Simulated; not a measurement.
# Four-centre ligand exchange

Start structure (CH8AsGaO, closed shell), relaxed at PBE0-D4/def2-TZVP:

```
12
angstrom
Ga -1.1662 0.2843 0.9638
O 0.5269 0.9325 0.9811
C 1.0207 1.7230 -0.0587
H -1.5668 -0.4534 2.2811
H -2.1231 0.9310 -0.1013
H 0.5077 -1.5885 -1.6865
As -0.3259 -1.8981 -0.4667
H 0.2302 2.2131 -0.6464
H 1.6647 2.5112 0.3490
H 1.6316 1.1343 -0.7599
H 0.7058 -2.7515 0.2285
H -1.1055 -3.0379 -1.0841
```

The step: CH₅GaO ([CH3][O][GaH2]) + AsH₃ → GaAsH₄ ([GaH2][AsH2]) + CH₄O ([CH3][OH]) (still joined by a long Ga–O bond); bonds formed: O2–H6; dative contacts that become bonds: Ga1–As7; bonds broken: H6–As7; bonds weakened to dative contacts: Ga1–O2. Computed with an electronic-structure code (basis: def2-TZVPP and def2-QZVPP); correlated methods freeze the cores. Filled d shells of the heavier atoms are correlated. The def2 sets are not built for correlating such inner shells, so the correlated values are less sure here. Extrapolation: Hartree–Fock as exp(−7.88 √X), correlation as X^−2.97. Energies below are by CCSD(T) at an estimated basis limit (MP2 extrapolated from triple and quadruple zeta, plus CCSD(T) − MP2 in triple zeta).

**Question.** What are the electronic barrier and the energy of the step, from the start structure to the end structure? (To be estimated.)

**Answer.** By the calculation: Barrier 85.5 kJ/mol; step energy -36.0 kJ/mol (downhill); reverse barrier, their difference, 121.5 kJ/mol. Barrier and step energy count from the start structure, the reverse barrier from the end structure.

The saddle point: One imaginary mode of 1002i cm⁻¹.
```tsv
pair	start (Å)	saddle (Å)	end (Å)
Ga1–As7	2.74	2.68	2.46
O2–H6	3.67	1.40	0.96
Ga1–O2	1.81	1.92	2.15
H6–As7	1.51	1.76	3.15
```

Zero-point energy (harmonic, PBE0-D4): ZPE is 207.2 kJ/mol at the start and 201.3 kJ/mol at the saddle, so the barrier goes from 85.5 to 79.6 kJ/mol.

T1 diagnostic: at most 0.013.

Labels in which every atom is bracketed show which atoms are joined, not bond orders.

For scale, one of the runs: CCSD(T)/def2-TZVPP, 270 basis functions, launched by `dft run in.yaml --threads 8 --pin off --events-out ev --progress --plain --max-ram 19148MiB`. Hardware: 8 CPU threads of an Arm Neoverse V2, shared host. Wall time 4.4 min; peak host memory 7.3 GiB.
